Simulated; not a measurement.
Results of a calculation; reference values are marked as such.
Yb+, 69 electrons, occupied as [Xe] 4f14 6s1.

Level of theory: Dirac Kohn-Sham, PBE, spin-unpolarised, spherical densities, finite nucleus; Fermi nuclear charge, rms radius 5.3108 fm (a radial shooting solver on a logarithmic mesh with Libxc functionals).

Energy parts (eV):
| part | energy |
|---|---|
| total | -382974.23 |
| kinetic | 425336.45 |
| electron-nucleus | -950490.06 |
| Hartree | 150192.37 |
| exchange-correlation | -8012.98 |

Orbitals (lengths in bohr, moments of r in powers of bohr; <r^-3> diverges for s and p1/2):
orbital,occ.,eigenvalue (eV),<1/r>,<r^-3>
1s1/2,2,-61156.85,80.61,-
2s1/2,2,-10361.23,19.46,-
2p1/2,2,-9884.303,19.44,-
2p3/2,4,-8837.295,16.69,13470
3s1/2,2,-2340.494,7.134,-
3p1/2,2,-2129.742,7.051,-
3p3/2,4,-1907.509,6.345,2976
3d3/2,4,-1548.408,6.233,509.4
3d5/2,6,-1499.852,6.063,441.4
4s1/2,2,-465.8067,2.985,-
4p1/2,2,-380.4775,2.875,-
4p3/2,4,-330.1850,2.629,673.3
4d3/2,4,-189.7814,2.406,99.14
4d5/2,6,-180.6266,2.346,84.23
5s1/2,2,-61.5968,1.104,-
5p1/2,2,-38.5818,0.9657,-
5p3/2,4,-32.4884,0.8782,79.34
4f5/2,6,-10.4746,1.750,12.68
6s1/2,1,-9.2739,0.3544,-
4f7/2,8,-9.1571,1.715,12.01

The highest occupied level is 4f7/2 at -9.157 eV. The density falls to 0.001 e/bohr^3 at r = 4.33 bohr. The electron density at the nucleus is 1.027e+06 e/bohr^3.

The run behind this took 0.25 s of wall time on one thread (processor not recorded).
